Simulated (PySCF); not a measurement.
Run record: geometry optimisation, `C=C[SiH2][SeH]`.

Computed with PBE0-D3(BJ)/def2-SVP geometry optimisation, gas phase (PySCF 2.14.0). Start geometry: GFN2-xTB. A driver script takes a list of jobs; this job's settings line and coordinates (Å) are shown.

Command:
```bash
OMP_NUM_THREADS=1 python probes_run.py task.json out
```

Input:
```
{"job": {"xc": "PBE0", "basis": "def2-SVP", "d3": "d3bj", "grid": 1, "shake": 0.01, "kind": "geom"}, "charge": 0, "multiplicity": 1}
C     -1.172690    -1.127490     0.083390
C     -1.023110     0.205370     0.060530
Si     0.626700     1.076910     0.198730
Se     2.386760    -0.446570     0.052680
H     -2.169190    -1.568840    -0.004000
H     -0.362800    -1.777260     0.168700
H     -1.873790     0.851400    -0.027080
H      0.831940     2.051140    -0.883550
H      0.850330     1.692500     1.537720
H      1.956280    -0.978080    -1.208180
```

Output:
```
step   0  E = -2769.92190690  max force = 0.035698
step   1  E = -2769.92477749  max force = 0.011375
step   2  E = -2769.92609942  max force = 0.006724
step   3  E = -2769.92672631  max force = 0.005489
step   4  E = -2769.92682113  max force = 0.001446
step   5  E = -2769.92685123  max force = 0.001523
step   6  E = -2769.92686294  max force = 0.000310
optimisation converged
```

Energies in Eh; «max force» is the largest Cartesian gradient component in Eh/bohr.

**Question.** Give the first gradient maximum in eV/Å.

**Answer.** With 1 Eh/bohr = 51.422 eV/Å, 1.836 eV/Å.

**Question.** How much energy does the optimisation release, in kcal/mol?

**Answer.** E(step 0) − E(last step) = 0.004956 Eh, which is 3.1 kcal/mol.

Summary of the converged run: final energy -2769.92686 Eh after 6 steps; dipole 1.50 D.

**Question.** Where do the atoms end?

**Answer.** 0.079 Å rms from the input after alignment:
```
atom  x, y, z in Å
C1    -1.3607   -0.8875    0.2828
C2    -0.9709    0.3674    0.0375
Si3    0.8104    0.9307   -0.0069
Se4    2.2716   -0.8139    0.2352
H5    -2.4185   -1.1717    0.2989
H6    -0.6319   -1.6826    0.4829
H7    -1.7417    1.1280   -0.1523
H8     1.0811    1.6592   -1.2834
H9     1.1248    1.8432    1.1331
H10    1.9014   -1.3972   -1.0650
```

The run took 34 s wall on an Arm Neoverse V2 with one thread, no GPU, shared host with 96 logical CPUs at a one-minute load of 87, and the process peaked at 0.45 GiB of memory.
Labels such as C1 count atoms from 1, the log's own numbers from 0.
